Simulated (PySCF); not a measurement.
Species: CrCp(GeH3)(CO)3, C8H8CrGeO3 (singlet state).
Bonds: Cr1–C2, Cr1–C3, Cr1–C4, Cr1–C5, Cr1–C6, Cr1–Ge12, Cr1–C16, Cr1–C18, Cr1–C20, C2–C3, C2–C6, C3–C4, C4–C5, C5–C6, C16–O17, C18–O19, C20–O21. Hydrogens: H7 on C2; H8 on C3; H9 on C4; H10 on C5; H11 on C6; H13, H14, H15 on Ge12.

The closed-shell ground state was solved at several levels (PySCF, density fitting, gas phase). Geometry: PBE0-D3(BJ)/def2-SVP; no solvent, vibrations or thermal averaging. Relativistic effects, spin–orbit coupling among them, are left out although an element past zinc is present.

| level | basis functions | total energy (Eh) | HOMO (eV) | LUMO (eV) | gap (eV) | dipole (D) |
| --- | --- | --- | --- | --- | --- | --- |
| PBE0/pcSseg-1 (pcSseg-2 on Cr, pcSseg-2 on Ge) | 363 | -3655.8087 | -6.90 | -1.03 | 5.87 | 3.98 |
| PBE/pcSseg-1 (pcSseg-2 on Cr, pcSseg-2 on Ge) | 363 | -3655.8105 | -5.64 | -2.08 | 3.56 | 4.09 |
| B3LYP/pcSseg-1 (pcSseg-2 on Cr, pcSseg-2 on Ge) | 363 | -3656.9652 | -6.66 | -1.30 | 5.36 | 4.00 |

Q: Estimate the row for PBE0/def2-SVPD, a basis of 365 functions; the other rows only guide the guess.

A: Total energy -3655.0337 Eh, HOMO -6.93 eV, LUMO -1.08 eV, gap 5.85 eV, dipole 4.01 D.

Q: Over all these levels, which gives the widest orbital gap and which the narrowest?

A: PBE0/pcSseg-1 (pcSseg-2 on Cr, pcSseg-2 on Ge) (global hybrid, 25 % exact exchange) has the widest, 5.87 eV, and PBE/pcSseg-1 (pcSseg-2 on Cr, pcSseg-2 on Ge) (GGA) the narrowest, 3.56 eV. The two share the basis. From the narrowest to the widest the HOMO moves by -1.26 eV and the LUMO by +1.05 eV.

Q: In the pcSseg-1 (pcSseg-2 on Cr, pcSseg-2 on Ge) basis, how does the gap go with the fixed share of exact exchange?

A: PBE (0 %) 3.56 eV; B3LYP (20 %) 5.36 eV; PBE0 (25 %) 5.87 eV. Each rise in the share widens the gap here.

Q: How far do the dipole and the HOMO energy spread over the levels?

A: The dipole runs from 3.98 to 4.09 D (mean 4.02 D) and the HOMO from -6.93 to -5.64 eV.

Run times: 4 timed runs behind this (inputs of 21 atoms) took 96 s to 2.9 min of wall time each, on 2 threads of AMD EPYC 7B13. For example: TDDFT PBE0/def2-SVPD, 2.6 min. The hosts were shared, so the times are rough.
